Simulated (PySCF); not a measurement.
PySCF input (CCSD(T)/cc-pVDZ):

```python
from pyscf import gto, scf, mp, cc as ccmod

mol = gto.M(
    atom='''
    C    -1.09455218   -0.09114862   -0.01737528
    Si    0.61143944   -0.03857235    0.00849089
    H    -1.66910789    0.83060455   -0.01332855
    H    -1.66876893   -1.00704325   -0.03827929
    H     1.34503774    1.26334325    0.03698700
    ''',
    basis='cc-pvdz',
    charge=0,
    spin=1,
    verbose=4,
)

mf = scf.UHF(mol)
mf.conv_tol = 1e-10
mf.max_cycle = 100
mf.kernel()
mo, _, stable, _ = mf.stability(return_status=True)
if not stable:
    mf.kernel(mf.make_rdm1(mo, mf.mo_occ))
mp2 = mp.MP2(mf, frozen=6).run()
cc = ccmod.CCSD(mf, frozen=6)
cc.max_cycle = 100
cc.kernel()
et = cc.ccsd_t()
print(f'E(CCSD(T)) = {cc.e_tot + et:.9f}')
```

From its output:

```
  HOMO = -0.300293435541  LUMO = 0.0228217160559  gap/eV = 8.79241
cycle= 97 E= -328.438686629621  delta_E= -0.000832  |g|= 0.0051  |ddm|= 0.113
  alpha nocc = 12  HOMO = -0.347084064264792  LUMO = 0.113270547778428
  beta  nocc = 11  HOMO = -0.295777604535628  LUMO = 0.0218850783832583
  HOMO = -0.295777604536  LUMO = 0.0218850783833  gap/eV = 8.64404
cycle= 98 E= -328.438028399317  delta_E= 0.000658  |g|= 0.00427  |ddm|= 0.088
  alpha nocc = 12  HOMO = -0.364454660931559  LUMO = 0.123288100742323
  beta  nocc = 11  HOMO = -0.295327992135423  LUMO = 0.0206135269188308
  HOMO = -0.295327992135  LUMO = 0.0206135269188  gap/eV = 8.59721
cycle= 99 E= -328.437095657026  delta_E= 0.000933  |g|= 0.00672  |ddm|= 0.111
  alpha nocc = 12  HOMO = -0.354917298444971  LUMO = 0.117029371058535
  beta  nocc = 11  HOMO = -0.295544938114315  LUMO = 0.0212895197121403
  HOMO = -0.295544938114  LUMO = 0.0212895197121  gap/eV = 8.62150
cycle= 100 E= -328.437701806398  delta_E= -0.000606  |g|= 0.00466  |ddm|= 0.0668
SCF not converged.
SCF energy = -328.437701806398 after 100 cycles  <S^2> = 0.91094545  2S+1 = 2.1549436
uhf_internal: lowest eigs of H = [0.02789844 0.03292852 0.30236296]
<class 'pyscf.scf.uhf.UHF'> wavefunction is stable in the internal stability analysis

******** <class 'pyscf.mp.ump2.UMP2'> ********
nocc = (np.int64(6), np.int64(5)), nmo = (41, 41)
frozen orbitals 6
```

Convergence was not reached.

The determinant is spin-contaminated: <S^2> is 0.91 against 0.75 for a pure state.
